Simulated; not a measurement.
Excited configurations of Es3+: one electron is placed in a higher orbital outside [Rn] 5f9. The ground configuration is [Rn] 5f10. All-electron calculation, scalar-relativistic Kohn-Sham, PBE, spin-polarised, spherical densities, finite nucleus; open shells are filled with parallel spins first (spin-orbit coupling, left out, can overturn this in heavy ions); Fermi nuclear charge, rms radius 5.85 fm (estimated from 0.836 A^(1/3) + 0.57 fm). Program: a radial shooting solver on a logarithmic mesh with Libxc functionals. Excitation = E - E(ground); binding = E(ion) - E, where the ion is the core of charge +4; n* = 4/sqrt(2 binding) in atomic units, and the quantum defect is n - n*.

| outer orbital | excitation (eV) | binding (eV) | n* | quantum defect |
|---|---|---|---|---|
| 6d | 9.865 | 30.570 | 2.669 | 3.331 |
| 6f | 26.336 | 14.099 | 3.929 | 2.071 |
| 7s | 10.016 | 30.418 | 2.675 | 4.325 |
| 7p | 17.739 | 22.696 | 3.097 | 3.903 |
| 7d | 25.083 | 15.351 | 3.766 | 3.234 |
| 7f | 31.110 | 9.325 | 4.832 | 2.168 |

The Delta-SCF ionisation energy is 40.435 eV (NIST Atomic Spectra Database: 38.8 eV, semi-empirical). Self-interaction in the functional shifts the binding energies and quantum defects, so they are the method's values and not measured ones. Open shells are spherical and high-spin; term and fine-structure splittings are not resolved. Spin-orbit splitting is averaged out at the scalar-relativistic level.

Run times: 8 timed runs behind this took 0.32 to 0.39 s of wall time each (median 0.36 s), on one thread of AMD EPYC 7R43. The hosts were shared with other jobs.
